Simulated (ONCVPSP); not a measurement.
# Plane-wave convergence, ONCV potential for Ac (Z = 89)

| Property | Result |
| --- | --- |
| Element | actinium (Ac) |
| Generator | ONCVPSP 4.0.1 |
| Type | optimised norm-conserving Vanderbilt (ONCV) |
| Functional | PBEsol |
| Relativity | scalar-relativistic |
| Frozen core | [Xe] 4f14 5d10 |
| Valence charge | 11 |
| Reference configuration | 6s2 6p6 6d1 7s2 |
| Partial waves | 6s+7s: rc 2.55 bohr, ncon 4, nbas 8, qcut 3.5 1/bohr, 2 projectors; 6p: rc 2.25 bohr, ncon 3, nbas 7, qcut 2.9 1/bohr, 1 projector; 6d: rc 3.90 bohr, ncon 4, nbas 8, qcut 4.7 1/bohr, 2 projectors, debl 0.8 Ha; f scattering state at 0.05 Ha: rc 2.95 bohr, ncon 4, nbas 9, qcut 3.7 1/bohr, 1 projector |
| Local potential | polynomial inside 1.75 bohr (lpopt 2, dvloc0 3 Ha) |
| Core correction | Teter function, fcfact 3.25, rcfact 1.2 |

In the f channel the program set the typed energies aside and used 0.000 Ha.

Task: For each optimised wave give the share of its norm inside rc, the residual kinetic energy above qcut (Ha) and the cutoffs (Ha) for errors of 10, 1, 0.1 and 0.01 mHa per electron.

Result:

```
         wave  norm inside rc  residual KE  10 mHa  1 mHa  0.1 mHa     0.01 mHa
           6s           0.955      4.7e-04     2.1    5.5     21.8         28.7
           7s           0.080      5.2e-04     1.8    5.4     12.2         32.3
           6p           0.702      1.9e-03     2.9   11.1     34.9         74.6
           6d           0.666      9.8e-10     2.8    4.1      5.4          6.5
d projector 2           0.233      2.0e-09     3.3    4.5      5.5          6.4
f projector 1           0.797      3.5e-02    15.6   38.5     61.4  not reached
```

The occupied waves need 11 Ha and 35 Ha for 1 and 0.1 mHa. The cutoffs count occupied waves only; projector 1 of the f channel, the hardest unoccupied one, needs 38 Ha at the loose tolerance. Note: no bound ghost flagged; GHOST(+) flagged for s at 36.6 eV. 1 of 4 tests not solved or not reliable.

The ONCVPSP run behind this needed 5.7 s on one thread (processor not recorded).
